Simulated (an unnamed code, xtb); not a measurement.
**Two structures of BrGe2H3**

We compare I, `[GeH3][Ge][Br]`, a singlet, with II, a singlet given by its coordinates. Both are isolated molecules in the gas phase, relaxed with B3LYP-D3(BJ)/def2-SVP.

I (Å):

| atom | x (Å) | y (Å) | z (Å) |
| --- | --- | --- | --- |
| Br | -0.5506 | -1.6061 | -2.0057 |
| Ge | -1.0800 | 1.4291 | -0.1622 |
| Ge | -2.3530 | -0.0767 | -1.7699 |
| H | -0.6576 | 0.6331 | 1.0957 |
| H | -1.9109 | 2.6510 | 0.3065 |
| H | 0.2068 | 1.9626 | -0.8363 |

II (Å):

```xyz
6

Br    0.8691    0.9500    0.6180
Ge    0.3352   -1.0682   -1.1624
Ge   -0.8586   -0.8025    1.0222
H    -0.3692   -1.4173    2.3592
H    -0.7978   -0.1377   -1.8103
H    -2.1161    0.0461    1.3447
```

Close contacts (Å): Br1–Ge2 2.74, Br1–Ge3 2.49, Ge2–Ge3 2.50, Ge2–H5 1.60, Ge3–H4 1.55, Ge3–H6 1.55.

Energies in hartree; the thermal terms are from B3LYP-D3(BJ)/def2-SVP harmonic frequencies (ideal gas, rigid rotor, one conformer each, 298.15 K, 1 atm) and include the zero-point energy:

|  | I | II |
| --- | --- | --- |
| E, CCSD(T)/def2-TZVP | −6725.726519 | −6725.718828 |
| zero-point energy | 0.023236 | 0.023049 |
| H(298 K) − E | 0.030448 | 0.029725 |
| G(298 K) − E | −0.010370 | −0.008995 |

**Question.** Work out ΔE, ΔE₀, ΔH and ΔG for I → II in kcal/mol (1 Eh = 627.51 kcal/mol) and the equilibrium ratio [II]/[I].

**Answer.** 1. ΔE = −6725.718828 − (−6725.726519) = +0.007691 Eh = +4.83 kcal/mol.
2. ΔE₀ = ΔE + ΔZPE = +0.007691 + (−0.000187) Eh = +4.71 kcal/mol.
3. ΔH = ΔE + (−0.000723) Eh = +4.37 kcal/mol.
4. ΔG = ΔE + (+0.001375) Eh = +5.69 kcal/mol, so ΔS = (ΔH − ΔG)/T = −18.5 J/(mol K).
5. kT = 0.9442 mEh, so K = [II]/[I] = exp(−ΔG/kT) = exp(−9.60) ≈ 6.8 × 10^−5.

Structure I is favoured at this temperature. An error of 1 kcal/mol in ΔG would change K by a factor of 5.4. GFN2-xTB gave ΔE the other sign. Mirror images and further conformers aren't counted.

Other levels gave ΔE = −2.8 (GFN2-xTB); +28.9 (HF/STO-3G, GFN2-xTB geometries); +6.1 (r2SCAN-D4/def2-SVP, GFN2-xTB geometries); +4.9 (B3LYP-D3(BJ)/def2-SVP); +8.7 (HF/def2-TZVP); +3.8 (MP2/def2-TZVP) kcal/mol. The correlated steps freeze 27 core orbitals; the filled d shell of Br and Ge is correlated, in a basis made for valence electrons. Programs: unnamed code, xtb 6.7.1.

Wall times with 6 atoms in the input: unnamed code (10 runs), 0.54 s to 1.9 min each. They ran on 2 threads of Intel Xeon Platinum 8259CL (Skylake/Cascade Lake). The hosts were shared with other jobs. The unnamed code was a development build.
